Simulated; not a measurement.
Values are calculated unless marked as measured or tabulated.
Isoelectronic series with 77 electrons, each ion in its NIST ground configuration. Level of theory: Dirac Kohn-Sham, PBEsol, spin-unpolarised, spherical densities, finite nucleus; open shells fill j = l - 1/2 first; Fermi nuclear charge, rms radius of each element as measured or else 0.836 A^(1/3) + 0.57 fm (a radial shooting solver on a logarithmic mesh with Libxc functionals). Total energies (hartree) and mean radii <r> (bohr):

| ion | configuration | E (hartree) | 5d5/2 | 5d3/2 |
|---|---|---|---|---|
| Ir | [Xe] 4f14 5d7 6s2 | -17849.5336 | 1.762 | 1.681 |
| Hg3+ | [Xe] 4f14 5d9 | -19649.6037 | 1.405 | 1.361 |
| Bi6+ | [Xe] 4f14 5d9 | -21560.4290 | 1.177 | 1.145 |
| Rn9+ | [Xe] 4f14 5d9 | -23585.1048 | 1.030 | 1.004 |
| Ac12+ | [Xe] 4f14 5d9 | -25728.6077 | 0.9241 | 0.9009 |
| U15+ | [Xe] 4f14 5d9 | -27994.6591 | 0.8413 | 0.8201 |
| Am18+ | [Xe] 4f14 5d9 | -30390.2388 | 0.7742 | 0.7543 |
| Cf21+ | [Xe] 4f14 5d9 | -32922.3955 | 0.7182 | 0.6993 |
| Md24+ | [Xe] 4f14 5d9 | -35597.4009 | 0.6707 | 0.6524 |
| Rf27+ | [Xe] 4f14 5d9 | -38424.7436 | 0.6295 | 0.6118 |
| Bh30+ | [Xe] 4f14 5d9 | -41415.8034 | 0.5935 | 0.5761 |

Timing: 11 timed runs behind this needed 0.19 to 0.23 s of wall time each (median 0.21 s), on one thread (processor not recorded).
